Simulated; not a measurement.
Kinetic energies: the exact non-interacting value of the Kohn-Sham orbitals and orbital-free approximations, as 100 (|E| - |E exact|)/|E exact|, negative where the magnitude is too small. Species: Li2+ 1s1; Ce4+ [Xe]; Ca2+ [Ar]; Ar [Ar]; Pd [Kr] 4d10. Method: non-relativistic Kohn-Sham, LDA (Slater exchange, Perdew-Wang correlation), spin-polarised, spherical densities, point nucleus; computed with a radial shooting solver on a logarithmic mesh with Libxc functionals. Every spin shell is full or empty, so the densities are truly spherical. Functionals are evaluated on that one density, not self-consistently.

| functional | Li2+ | Ce4+ | Ca2+ | Ar | Pd |
|---|---|---|---|---|---|
| exact (hartree) | 4.38013 | 8556.52 | 674.012 | 524.967 | 4932.23 |
| Thomas-Fermi | -8.47 | -5.13 | -6.95 | -7.06 | -5.43 |
| von Weizsacker | 0.00 | -60.41 | -43.38 | -41.70 | -57.34 |
| TF + vW/9 | +2.64 | -0.73 | -0.65 | -0.59 | -0.69 |
| TF + vW/5 | +11.53 | +2.79 | +4.38 | +4.60 | +3.10 |
| LC94 | +2.15 | +0.01 | +0.08 | +0.14 | +0.06 |
| APBEK | +2.00 | +0.05 | +0.19 | +0.26 | +0.12 |
| revAPBEK | +2.89 | +0.22 | +0.50 | +0.59 | +0.31 |
| Perdew 92 | +2.66 | -0.72 | -0.64 | -0.57 | -0.68 |
| Thakkar | +2.35 | -0.68 | -0.22 | -0.12 | -0.55 |
| Pearson | -2.42 | -0.93 | -1.41 | -1.43 | -0.95 |
| DePristo-Kress | +2.79 | -0.17 | +0.02 | +0.06 | -0.09 |
| Ernzerhof | +6.53 | -0.47 | -0.12 | -0.03 | -0.40 |

Timing: 5 timed runs behind this took 0.09 to 0.3 s of wall time each (median 0.2 s), on one thread (processor not recorded).
